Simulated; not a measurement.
Reactions of C2H8GeSi (`C[CH]1[SiH2][GeH2]1`).

Program: an electronic-structure code. Geometries: PBE0-D4/def2-TZVP. ΔE: electronic, gas phase. CBS: MP2 limit from def2 TZ/QZ plus the TZ coupled-cluster correction, frozen cores. This one scheme is used for every species, atoms too. DFT in def2-TZVPP. Open shells (•) are unrestricted, without spin–orbit coupling. Spin–orbit coupling would lower the free atoms: a little for C, Si; clearly for Ge. Elements past krypton have def2 core potentials. Bonds to Ge, Sn are less sure, by a few kJ/mol each and by 10 to 20 or more in all where they break to atoms, as the def2 sets lack core-valence functions. Scalar relativity is left out up to krypton. Each species was taken in one conformer, which may not be the lowest.

```
                                                                                 reaction  PBE-D4 (kJ/mol)  CCSD/CBS(def2) (kJ/mol)  HF/CBS(def2) (kJ/mol)
                                 `C[CH]1[SiH2][GeH2]1` + H₂ → `[CH2]1[SiH2][GeH2]1` + CH₄              -73                      -80                   -100
                        `C[CH]1[SiH2][GeH2]1` → `[CH2]1[SiH2][GeH2]1` + `[CH2]` (triplet)              434                      416                    274
                                          `C[CH]1[SiH2][GeH2]1` → 2 C• + Ge• + 8 H• + Si•             4005                     3936                   2946
                         `C[CH]1[SiH2][GeH2]1` + `CNCS` → `CNCSC` + `[CH2]1[SiH2][GeH2]1`              -15                      -10                    -12
                                            `C[CH]1[SiH2][GeH2]1` → `C[SiH]1[CH2][GeH2]1`              -51                      -52                    -53
`C[CH]1[SiH2][GeH2]1` + `[CH2]1[NH][SnH2]1` → `C[N]1[CH2][SnH2]1` + `[CH2]1[SiH2][GeH2]1`               10                        8                     -6
                                           `C[CH]1[SiH2][GeH2]1` → `C1[CH2][GeH2][SiH2]1`              -63                      -67                    -73
                                `C[CH]1[SiH2][GeH2]1` + NH₃ → `N[CH]1[SiH2][GeH2]1` + CH₄               33                       40                     35
                                                `C[CH]1[SiH2][GeH2]1` → `C=C[SiH2][GeH3]`              -32                      -44                    -84
                                            `C[CH]1[SiH2][GeH2]1` → `C=[C]([SiH3])[GeH3]`                4                      -19                    -61
```

Problem. Give the CCSD(T)/CBS values in the same order. (An estimate is asked.)

Solution. The program gave: -75, 428, 3986, -10, -52, 10, -65, 40, -40, -17 kJ/mol.

Largest T1 diagnostic: 0.016, for `[CH2]1[NH][SnH2]1`.

Wall-clock times of runs on species here (2 to 14 atoms): PBE0-D4/def2-TZVPP single point (15 runs), 0.05 to 5.5 s each; PBE-D4/def2-TZVPP single point (15 runs), 0.1 to 4 s each; PBE0-D4/def2-TZVP relaxation (15 runs), 0.15 to 93 s each; PBE0-D4/def2-TZVP vibrational analysis (8 runs), 0.15 s to 2.5 min each; CCSD(T)/def2-TZVPP single point (15 runs), 0.1 s to 5.2 min each. They ran on 2 to 4 threads of various AMD EPYC, Arm Neoverse and Intel Xeon processors (where recorded). Some hosts were shared with other jobs. The program was a development build.
